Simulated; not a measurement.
Molecular dynamics of ClH$_{5}$N$_{2}$Si

The input (input.yaml):

```yaml
crystal:
  periodic: [false, false, false]
  atoms:
    - { symbol: Si, position_ang: [0.111187, 0.128325, 0.108154] }
    - { symbol: "N", position_ang: [-0.023277, -0.160232, 1.774614] }
    - { symbol: H, position_ang: [0.192948, -1.123564, 1.940114] }
    - { symbol: H, position_ang: [0.793881, 0.307895, 2.096309] }
    - { symbol: "N", position_ang: [1.682131, -0.043883, -0.541011] }
    - { symbol: H, position_ang: [2.552808, -0.014023, -0.042578] }
    - { symbol: H, position_ang: [1.725023, 0.515161, -1.264697] }
    - { symbol: H, position_ang: [-0.524603, 1.451843, -0.403336] }
    - { symbol: Cl, position_ang: [-1.124566, -1.477031, -0.70309] }
basis:
  gaussian: { orbitals: def2-SVP }
hamiltonian:
  xc: b3lyp
  dispersion: d4
md:
  timestep: 0.5
  n_steps: 100
  ensemble: nvt_langevin
  temperature: 300.0
  initial_velocities: maxwell_boltzmann
  seed: 809157
  friction: 0.02
```

Command:

```bash
$ dft run input.yaml --threads 1 --pin off --max-ram 2048MiB --backend cpu --events-out ev --progress --plain --runs-dir out
```

It goes on from the last frame of an earlier run, with new velocities.

Output, in part (step lines, the closing report, with atoms numbered from 0):

```
md step     0: t =     0.00 fs  T =   266.7 K  F+E_penalty+E_count = -23456.31294940 eV  E_kin = 0.310224 eV  (25 SCF iters)
[... lines left out ...]
Total energy: -23457.06545475 eV, -862.0312556919 hartree
Atom 0 at    -0.045474     0.074857     0.078551 Å, force    -0.060880    -0.953986    -0.483114 eV/Å
Atom 1 at     0.224990    -0.359896     1.722931 Å, force    -0.988519     0.407359     0.486890 eV/Å
Atom 2 at    -0.601932    -0.909731     1.987725 Å, force     0.366065     0.062566     0.437004 eV/Å
Atom 3 at     0.278545     0.462407     2.340013 Å, force     0.148700    -0.429962    -0.002599 eV/Å
Atom 4 at     1.497376     0.130226    -0.606549 Å, force     1.148588     0.842064    -2.393519 eV/Å
Atom 5 at     2.146844    -0.639346    -0.470784 Å, force    -0.033402    -0.050720     0.254831 eV/Å
Atom 6 at     1.690776     0.547556    -1.564787 Å, force    -0.519876    -0.602382     1.610165 eV/Å
Atom 7 at    -0.721356     1.316003    -0.332104 Å, force    -0.269124     0.165138     0.061411 eV/Å
Atom 8 at    -1.256622    -1.586328    -0.561221 Å, force     0.208448     0.559923     0.028931 eV/Å
Dipole moment:     0.216054     0.338984     0.092607 e Å
```

The steps, from the saved trajectory:

| time (fs) | T (K) | potential energy less start (eV) |
| --- | --- | --- |
| 0.0 | 267 | 0.000 |
| 1.5 | 494 | -0.291 |
| 3.0 | 462 | -0.309 |
| 4.5 | 342 | -0.194 |
| 6.0 | 489 | -0.365 |
| 7.5 | 639 | -0.547 |
| 9.0 | 484 | -0.408 |
| 10.5 | 732 | -0.666 |
| 12.0 | 718 | -0.656 |
| 13.5 | 474 | -0.502 |
| 15.0 | 545 | -0.576 |
| 16.5 | 503 | -0.650 |
| 18.0 | 503 | -0.601 |
| 19.5 | 505 | -0.669 |
| 21.0 | 463 | -0.602 |
| 22.5 | 391 | -0.513 |
| 24.0 | 374 | -0.553 |
| 25.5 | 449 | -0.649 |
| 27.0 | 451 | -0.636 |
| 28.5 | 504 | -0.682 |
| 30.0 | 539 | -0.728 |
| 31.5 | 446 | -0.664 |
| 33.0 | 446 | -0.681 |
| 34.5 | 471 | -0.762 |
| 36.0 | 404 | -0.683 |
| 37.5 | 309 | -0.595 |
| 39.0 | 369 | -0.669 |
| 40.5 | 287 | -0.658 |
| 42.0 | 223 | -0.630 |
| 43.5 | 225 | -0.681 |
| 45.0 | 220 | -0.675 |
| 46.5 | 222 | -0.653 |
| 48.0 | 311 | -0.740 |
| 49.5 | 310 | -0.757 |

The run went to its last step. The mean temperature of the second half is 21 % above the set value. A run of 0.05 ps of so small a system gives no equilibrium averages.

The same pairs are bonded in the first frame and the last. Pairs count as bonded within 1.25 times the sum of covalent radii (0.12 Å more for H–H).

Last frame:

```xyz
9
Properties=species:S:1:pos:R:3
Si -0.045 0.075 0.079
N 0.225 -0.360 1.723
H -0.602 -0.910 1.988
H 0.279 0.462 2.340
N 1.497 0.130 -0.607
H 2.147 -0.639 -0.471
H 1.691 0.548 -1.565
H -0.721 1.316 -0.332
Cl -1.257 -1.586 -0.561
```

Run time: 5.7 min on 1 thread of Arm Neoverse V1 (shared host), peak memory 0.17 GiB.
